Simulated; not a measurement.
The cluster W2C2. Total charge 0; singlet. Geometry PBE0-D4/def2-TZVP; atoms count from 1.

```tsv
atom	x (Å)	y (Å)	z (Å)
W1	0.064	0.335	-1.159
W2	0.664	-1.509	-0.039
C3	-0.594	1.196	0.389
C4	-0.135	-0.022	0.810
```

In the def2 sets W takes a core potential; there is no spin–orbit coupling. The restricted singlet is unstable towards broken spin symmetry in Hartree–Fock (as tested in another run); at PBE0-D4/def2-TZVP this wasn't settled. Another isomer (quintet) lies 1.10 eV lower at PBE0-D4/def2-TZVP; other spin states weren't run for this one.

(1) Estimate the Mulliken populations from the PBE0/def2-TZVP orbitals of the program.

(2) And the Mayer bond orders between heavy atoms (over 0.3)?

Results:

(1) 
```
atom  charge (e)  d electrons
  W1        0.28         4.43
  W2        0.21         4.81
  C3       -0.37            –
  C4       -0.12            –
```
Mulliken values depend strongly on the basis.

(2) W1–W2 3.26 (2.24 Å); W1–C3 1.75 (1.89 Å); W1–C4 0.76 (2.01 Å); W2–C4 1.57 (1.89 Å); C3–C4 1.28 (1.37 Å).
